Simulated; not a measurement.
The numbers below are computed, except where a source is named.
Fractional charge and spin in the 6p shell of astatine: the spin-up occupation runs from 2 to 3 and the spin-down occupation from 1 to 2; the fullest corner is At, [Hg] 6p(up 3, down 2). Code: a radial shooting solver on a logarithmic mesh with Libxc functionals. Model: scalar-relativistic Kohn-Sham, LDA (Slater exchange, Perdew-Wang correlation), spin-polarised, spherical densities, finite nucleus; Fermi nuclear charge, rms radius of each element as measured or else 0.836 A^(1/3) + 0.57 fm. Energy (eV) minus the two flat planes that join the four corners (they meet along the diagonal where the two added fractions sum to one electron); zero is where a piecewise linear energy would lie.

\begin{tabular}{lrrrrr}
down \ up & 2 & 2.25 & 2.5 & 2.75 & 3 \\ \hline
1 & 0.000 & -0.800 & -1.061 & -0.791 & 0.000 \\
1.25 & -0.785 & -1.014 & -0.714 & 0.104 & -0.707 \\
1.5 & -1.041 & -0.710 & 0.137 & -0.645 & -0.934 \\
1.75 & -0.776 & 0.103 & -0.651 & -0.912 & -0.694 \\
2 & 0.000 & -0.722 & -0.954 & -0.708 & 0.000 \\
\end{tabular}

Corners above the fullest one (they belong to At+ and the next ion): (up 3, down 1) 10.260 eV, (up 2, down 2) 10.807 eV, (up 2, down 1) 29.610 eV. With half an added electron in each spin the energy lies 0.137 eV from the planes, and with half an added electron in spin up alone -1.061 eV. The planes are only a guide here: the flat-plane condition holds for ground states with one frontier orbital, while this shell is degenerate and averaged over m.

Timing: 25 timed runs behind this took 0.31 to 0.33 s of wall time each (median 0.32 s), on one thread (processor not recorded).
